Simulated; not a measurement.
Question: Species: Pu. Configuration: [Xe] 4f14 5d10 5f6 6s1 6p6 7s2 7p1 (not the ground configuration). All-electron calculation, scalar-relativistic Kohn-Sham, r2SCAN, spin-polarised, spherical densities, finite nucleus; open shells are filled with parallel spins first (spin-orbit coupling, left out, can overturn this in heavy ions); meta-GGA in the generalised Kohn-Sham scheme; Fermi nuclear charge, rms radius 5.8948 fm. Program: a radial shooting solver on a logarithmic mesh with Libxc functionals. Some entries of the table are withheld. Estimate them.

orbital  occ.  eigenvalue (hartree)  r(max) (bohr)
1s up       1             -4495.052       0.007815
1s down     1             -4495.049       0.007815
2s up       1             -848.9599        0.04671
2s down     1             -848.9591        0.04671
2p up       3             -700.3237        0.04015
2p down     3             -700.3223        0.04015
3s up       1             -216.5322         0.1323
3s down     1             -216.4983         0.1323
3p up       3             -175.3406         0.1356
3p down     3             -175.3052         0.1356
3d up       5             -140.5848         0.1111
3d down     5             -140.5576         0.1111
4s up       1             -56.30296         0.2944
4s down     1             -56.28324         0.2945
4p up       3             -42.80857         0.3154
4p down     3             -42.79393         0.3155
4d up       5             -29.53623         0.3184
4d down     5             -29.51875         0.3184
4f up       7             -15.64680         0.2761
4f down     7             -15.61522         0.2762
5s up       1             -12.80225         0.6106
5s down     1             -12.70159         0.6091
5p up       3              -8.62221         0.6786
5p down     3              -8.48258         0.6763
5d up       5              -4.26391         0.7641
5d down     5              -4.08096         0.7602
6s up       1              -2.12077          1.292
6s down     0              -1.90543          1.302
6p up       3              -1.08354          1.536
6p down     3              -0.93648          1.569
5f up       6              -0.33954         0.9865
7s up       1                   (1)          3.286
7s down     1                   (2)          3.383
6d up       0                   (3)          2.175
5f down     0              -0.14602         0.9803
6d down     0                   (4)          2.302
7p up       1                   (5)          4.496
7p down     0                   (6)          4.500

Answer: 
(1) 7s up eigenvalue (hartree): -0.22371
(2) 7s down eigenvalue (hartree): -0.18929
(3) 6d up eigenvalue (hartree): -0.16353
(4) 6d down eigenvalue (hartree): -0.10797
(5) 7p up eigenvalue (hartree): -0.08404
(6) 7p down eigenvalue (hartree): -0.04109

Run time: the calculation behind this needed 0.77 s of wall time on one thread of Intel Xeon Platinum 8259CL. The host was shared with other jobs.
